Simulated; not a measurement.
Values are calculated unless marked as measured or tabulated.
Q: Coulomb parameter of the 3d shell of the iron ion Fe2+ in the model configuration [Ar] 3d4.5 4s1.5, as a second difference U = [E(n + 0.25) + E(n - 0.25) - 2 E(n)] / (0.25)^2 with all orbitals relaxed. "Bare": the charge of the atom changes with n. "Screened": the 4s shell takes up the change at fixed total charge, which measures U(3d,3d) + U(4s,4s) - 2 U(3d,4s). Code: a radial shooting solver on a logarithmic mesh with Libxc functionals. Model: Dirac Kohn-Sham, PBE, spin-unpolarised, spherical densities, point nucleus; open shells are shared between the two j in proportion to 2j + 1. Estimate both.

A: U(bare) = 18.089 eV, U(screened by 4s) = 4.740 eV.

Timing: 5 timed runs behind this took 0.07 to 0.09 s of wall time each (median 0.08 s), on one thread (processor not recorded).
